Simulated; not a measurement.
The dysprosium ion Dy3+, configuration [Xe] 4f9.

All-electron calculation, Dirac Kohn-Sham, LDA (Slater exchange, Perdew-Wang correlation), spin-unpolarised, spherical densities, finite nucleus; open shells are shared between the two j in proportion to 2j + 1; Fermi nuclear charge, rms radius 5.2218 fm. Program: a radial shooting solver on a logarithmic mesh with Libxc functionals.

Energy parts (Ry):
total: -24315.2086
kinetic: 26661.0439
electron-nucleus: -59819.0114
Hartree: 9353.5757
exchange-correlation: -510.8169

Orbitals (lengths in bohr, moments of r in powers of bohr; <r^-3> diverges for s and p1/2; r(max) is where P^2 peaks; r(90%) holds 90 % of the orbital's charge):
orbital     occ.  eigenvalue (Ry)      <r>  <r^-3>   r(max)  r(90%)  small-component weight
1s1/2          2        -3937.584  0.02113       -  0.01339  0.0383                6.06e-02
2s1/2          2        -657.4747  0.08929       -  0.07628   0.139                1.35e-02
2p1/2          2        -625.7170  0.07440       -  0.05741   0.123                1.35e-02
2p3/2          4        -566.9755  0.08146   10990  0.06344   0.132                1.25e-02
3s1/2          2        -148.2218   0.2344       -   0.2159   0.344                4.30e-03
3p1/2          2        -134.3200   0.2240       -   0.2032   0.337                4.25e-03
3p3/2          4        -122.1274   0.2373    2363   0.2159   0.355                3.95e-03
3d3/2          4        -98.11523   0.2097   400.0   0.1708   0.327                3.84e-03
3d5/2          6        -95.45047   0.2139   352.7   0.1743   0.333                3.75e-03
4s1/2          2        -31.21711   0.5297       -   0.4944   0.762                1.38e-03
4p1/2          2        -25.72961   0.5398       -   0.4973   0.786                1.30e-03
4p3/2          4        -22.98213   0.5705   532.8   0.5245   0.831                1.20e-03
4d3/2          4        -13.91787   0.6018   77.00   0.5291   0.905                1.02e-03
4d5/2          6        -13.41870   0.6127   66.80   0.5379   0.921                9.94e-04
4f5/2    3.85714         -2.61057   0.7990   9.902   0.5307    1.36                6.08e-04
4f7/2    5.14286         -2.54072   0.8108   9.515   0.5358    1.39                5.96e-04
5s1/2          2         -5.76578    1.274       -    1.146    1.83                2.97e-04
5p1/2          2         -4.22961    1.416       -    1.244    2.07                2.40e-04
5p3/2          4         -3.84531    1.507   73.66    1.322    2.20                2.13e-04
5d3/2          0         -1.86287    2.082   5.710    1.737    3.13                1.09e-04
5d5/2          0         -1.82658    2.120   4.924    1.771    3.18                1.05e-04
6s1/2          0         -1.69596    2.997       -    2.766    4.25                6.46e-05

The highest occupied level is 4f7/2 at -34.568 eV. The density falls to 0.001 e/bohr^3 at r = 3.19 bohr. For comparison, the ionisation energy in NIST's Atomic Spectra Database is 41.2 eV (semi-empirical). In exact Kohn-Sham theory the highest level is minus the ionisation energy, but local and semilocal functionals leave it too shallow, through self-interaction and a potential that decays too fast; potentials with the right tail come closer.

Beside tabulated values, note that spin-unpolarised runs miss the spin-polarisation part of the exchange energy of open shells.

Cost: the calculation behind this took 0.16 s on one thread (processor not recorded).
